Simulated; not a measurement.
Two isomers of C2H9BSi2: A = `CBC1[SiH2][SiH2]1`, B = `CB[SiH]1C[SiH2]1`.

Gas-phase electronic energies from the program, PBE0-D4/def2-TZVP geometries. CCSD(T)/CBS adds triple-zeta CCSD(T) − MP2 to the extrapolated MP2 energy (def2 sets, frozen cores). Functionals use def2-TZVPP. B3LYP here is the variant with VWN-RPA as its local correlation; programs differ in this. One conformer a species, not always the lowest.

(1) Which isomer does CCSD(T)/CBS put lower? Give the gap. (Best estimate.)

(2) Give E(B) − E(A) in kJ/mol with PBE-D4, B2PLYP, B3LYP, MP2/def2-TZVPP, B3LYP-D4, ωB97M-V, CCSD/def2-TZVPP. (An estimate is asked.)

Largest T1 diagnostic: 0.013.

Results:

(1) The calculation gave: A, by 22.8 kJ/mol.

(2) Computed: PBE-D4 0.5, B2PLYP 26.5, B3LYP 27.5, MP2/def2-TZVPP 19.9, B3LYP-D4 24.8, ωB97M-V 25.7, CCSD/def2-TZVPP 32.3. None reverses the order clearly.

In def2-TZVPP, CCSD(T) changes the Hartree–Fock value by −55.6 kJ/mol (the triples alone add −9.6 kJ/mol) and MP2 changes it by −58.3 kJ/mol. From PBE to PBE0 (25 % exact exchange), in def2-TZVPP and without D4, E(B) − E(A) moves by +12.1 kJ/mol.

Wall times of runs on species here (14 atoms): PBE-D4/def2-TZVPP single point (2 runs), 3.2 to 3.7 s each; CCSD(T)/def2-TZVPP single point (2 runs), 12 to 14 min each. They ran on 4 threads of Arm Neoverse V1 or Arm Neoverse V2. The hosts were shared with other jobs. The program was a development build.
